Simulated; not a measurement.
The numbers below are computed, except where a source is named.
Ionisation ladder of selenium, from Se to Se21+. Each ion is in the ground configuration listed by NIST, and IE = E(next ion) - E(this ion). Code: a radial shooting solver on a logarithmic mesh with Libxc functionals. Model: Dirac Kohn-Sham, PBE, spin-unpolarised, spherical densities, finite nucleus; open shells fill j = l - 1/2 first; Fermi nuclear charge, rms radius 4.14 fm.

species      configuration  E (hartree)  IE, Delta-SCF (eV)  <r> HOMO (bohr)  IE, NIST (eV)       kind  error (eV)
Se       [Ar] 3d10 4s2 4p4  -2430.10258              10.657             2.32          9.752       exp.      +0.905
Se+      [Ar] 3d10 4s2 4p3  -2429.71094              20.110             2.14          21.20       exp.      -1.086
Se2+     [Ar] 3d10 4s2 4p2  -2428.97191              31.166             1.97          31.70       exp.      -0.531
Se3+     [Ar] 3d10 4s2 4p1  -2427.82659              42.586             1.87         42.947       exp.      -0.361
Se4+         [Ar] 3d10 4s2  -2426.26158              68.570             1.59           68.3  semi-emp.      +0.270
Se5+         [Ar] 3d10 4s1  -2423.74166              82.667             1.54          81.83       exp.      +0.837
Se6+             [Ar] 3d10  -2420.70369              155.27            0.616         155.33       exp.        -0.1
Se7+              [Ar] 3d9  -2414.99755              188.17            0.594            184     theory        +4.2
Se8+              [Ar] 3d8  -2408.08238              223.02            0.574            219     theory        +4.0
Se9+              [Ar] 3d7  -2399.88652              259.73            0.556            255     theory        +4.7
Se10+             [Ar] 3d6  -2390.34144              298.24            0.540            291     theory        +7.2
Se11+             [Ar] 3d5  -2379.38119              338.49            0.525            343     theory        -4.4
Se12+             [Ar] 3d4  -2366.94200              381.80            0.509            383     theory        -1.2
Se13+             [Ar] 3d3  -2352.91104              425.52            0.496            426     theory        -0.5
Se14+             [Ar] 3d2  -2337.27330              470.85            0.484            473     theory        -2.2
Se15+             [Ar] 3d1  -2319.96994              517.73            0.473            517     theory        +0.7
Se16+                 [Ar]  -2300.94380              651.74            0.506            651  semi-emp.        +1.2
Se17+         [Ne] 3s2 3p5  -2276.99272              696.71            0.499            693  semi-emp.        +3.3
Se18+         [Ne] 3s2 3p4  -2251.38921              742.39            0.493            740  semi-emp.        +2.6
Se19+         [Ne] 3s2 3p3  -2224.10695              788.71            0.486            798  semi-emp.        -9.3
Se20+         [Ne] 3s2 3p2  -2195.12223              845.27            0.475            846  semi-emp.        -0.5
Se21+         [Ne] 3s2 3p1  -2164.05929              893.14            0.469            887  semi-emp.        +6.1

Reference values: NIST Atomic Spectra Database (exp. = measured, semi-emp. = semi-empirical, theory = theoretical value adopted there). Errors are taken from the NIST values before rounding. The ionisation energy per charge of the ion left behind rises most, in proportion, at Se6+ ([Ar] 3d10), from 13.778 to 22.182 eV. Against the entries that are not theoretical the mean signed error is +0.3 % and the largest +9.3 %. Spin polarisation and multiplet splitting are left out, so open shells lie too high by an amount that depends on their filling.

Beside tabulated values, note that spin-unpolarised runs miss the spin-polarisation part of the exchange energy of open shells.

Cost: 23 timed runs behind this took 0.08 to 0.15 s of wall time each (median 0.1 s), on one thread (processor not recorded).
